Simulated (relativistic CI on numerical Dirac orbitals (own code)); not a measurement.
Computed by Dirac-Coulomb-Breit CI, KLI orbitals optimised for each configuration, model QED (radiative potential, 1s self-energy scaled to tabulated hydrogen-like ionisation energies), unscaled Slater integrals (own radial code, finite nucleus).

The strongest absorption lines from the ground level of an ion, among the configurations computed and to levels below about 945 eV (vacuum wavelength in Å, gf): 27.844 (8.5), 28.045 (4.8), 29.331 (0.54), 29.443 (5.7), 31.398 (0.45), 34.041 (0.36), 34.198 (1.4), 34.940 (0.59).

**Question.** Which ion is it?
A. Bk50+
B. Bk52+
C. Bk48+
D. Db58+

**Answer.** A. Bk50+ has 47 electrons and the ground level 4s2 4p6 4d10 4f 2F°_5/2; the strongest line goes to 4s2 4p6 4d9 4f2 2F_5/2. The pattern of lines fixes the number of electrons, and along that sequence the line energies rise steadily with the charge (about as its square where n changes within one kind of shell, about linearly where n is kept but much faster in heavy ions where fine structure, which grows about as Z⁴, sets the gap, and irregularly where shells cross), which fixes Z. Configurations outside the model, such as inner-shell arrays, can give stronger lines. At this charge energies of transitions that change n are usually good to better than 1 %, and those within a shell (Δn = 0) to a few per cent.

LS names give the leading component of a level, which can be under half, so a name can repeat, a term be missing and a line seem to break the LS rules.

The run behind this took 1.6 s (wall time) on one thread (processor not recorded).
